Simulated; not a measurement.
Values are calculated unless marked as measured or tabulated.
A nucleus of charge 98.6 with 97 electrons, configuration [Rn] 5f10 7s1. Code: a radial shooting solver on a logarithmic mesh with Libxc functionals. Model: scalar-relativistic Kohn-Sham, r2SCAN, spin-polarised, spherical densities, finite nucleus; open shells are filled with parallel spins first (spin-orbit coupling, left out, can overturn this in heavy ions); meta-GGA in the generalised Kohn-Sham scheme; Fermi nuclear charge, rms radius 5.84 fm (estimated from 0.836 A^(1/3) + 0.57 fm).

Radial electron density D(r) = 4 pi r^2 rho(r):

| r (bohr) | D(r) (e/bohr) | spin D(r) |
|---|---|---|
| 0.0005975 | 16.84 | 0.000485 |
| 0.0007012 | 20.67 | 0.000592 |
| 0.0008163 | 25.02 | 0.000712 |
| 0.0009579 | 30.44 | 0.000859 |
| 0.001124 | 36.83 | 0.00103 |
| 0.001319 | 44.29 | 0.00122 |
| 0.001548 | 52.88 | 0.00144 |
| 0.001802 | 62.09 | 0.00166 |
| 0.002115 | 72.84 | 0.00190 |
| 0.002482 | 84.50 | 0.00213 |
| 0.002913 | 96.76 | 0.00235 |
| 0.003418 | 109.1 | 0.00251 |
| 0.004011 | 121.0 | 0.00260 |
| 0.004669 | 131.0 | 0.00257 |
| 0.00548 | 139.3 | 0.00239 |
| 0.00643 | 144.5 | 0.00203 |
| 0.007546 | 146.0 | 0.00148 |
| 0.008855 | 143.7 | 0.000787 |
| 0.01031 | 138.8 | 0.0000712 |
| 0.0121 | 132.4 | -0.000591 |
| 0.0142 | 127.6 | -0.000960 |
| 0.01666 | 127.6 | -0.000834 |
| 0.01955 | 135.0 | -0.000121 |
| 0.02276 | 149.2 | 0.000977 |
| 0.02671 | 169.1 | 0.00213 |
| 0.03134 | 187.8 | 0.00257 |
| 0.03678 | 197.7 | 0.00176 |
| 0.04316 | 193.9 | 0.000182 |
| 0.05025 | 179.5 | 0.000369 |
| 0.05897 | 162.6 | 0.00796 |
| 0.0692 | 156.9 | 0.0326 |
| 0.08121 | 168.0 | 0.0877 |
| 0.0953 | 186.6 | 0.189 |
| 0.1118 | 192.8 | 0.352 |
| 0.1302 | 176.0 | 0.571 |
| 0.1528 | 144.4 | 0.846 |
| 0.1793 | 123.8 | 1.09 |
| 0.2104 | 128.2 | 1.18 |
| 0.2469 | 142.2 | 0.997 |
| 0.2874 | 138.8 | 0.583 |
| 0.3373 | 110.2 | 0.128 |
| 0.3958 | 74.81 | 0.0102 |
| 0.4645 | 54.13 | 0.507 |
| 0.5451 | 49.67 | 1.64 |
| 0.6346 | 48.52 | 2.97 |
| 0.7447 | 42.10 | 4.07 |
| 0.874 | 32.27 | 4.43 |
| 1.026 | 23.77 | 4.02 |
| 1.204 | 17.83 | 3.06 |
| 1.401 | 13.37 | 2.02 |
| 1.644 | 9.079 | 1.14 |
| 1.93 | 5.428 | 0.660 |
| 2.264 | 2.880 | 0.506 |
| 2.657 | 1.448 | 0.488 |
| 3.118 | 0.7617 | 0.450 |
| 3.63 | 0.4358 | 0.348 |
| 4.26 | 0.2257 | 0.207 |
| 4.999 | 0.09498 | 0.0918 |
| 5.867 | 0.02981 | 0.0294 |
| 6.885 | 0.006573 | 0.00653 |
| 8.015 | 0.001078 | 0.00107 |
| 9.405 | 0.0001034 | 0.000103 |

D(r) has 4 maxima, at r = 0.00743, 0.0383, 0.108, 0.261 bohr, and minima at 0.0154, 0.0676, 0.188 bohr, inside which lie 1.81, 10.75, 30.23 electrons.

The calculation behind this needed 0.3 s on one thread (processor not recorded).
